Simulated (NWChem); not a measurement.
|  | SMILES | formula | geometry optimised at |
|---|---|---|---|
| A | C=C=CCl | C3H3Cl | PBE0/def2-SVP |
| B | [Cl][TiH]([Cl])[Cl] | TiHCl3 | PBE0/def2-SVP |
| C | B(F)(F)C=C | C2H3BF2 | B3LYP/6-31G* (spherical d) |
| D | N#CC(F)(F)[SiH3] | C2H3F2NSi | B3LYP/6-31G* (spherical d) |

Rank by dipole moment, lowest first, as NWChem gives it at PBE/STO-3G. Flexible species stand in one conformer each, which need not be the lowest.

C (0.18 D), B (0.53 D), A (1.89 D), D (2.98 D)
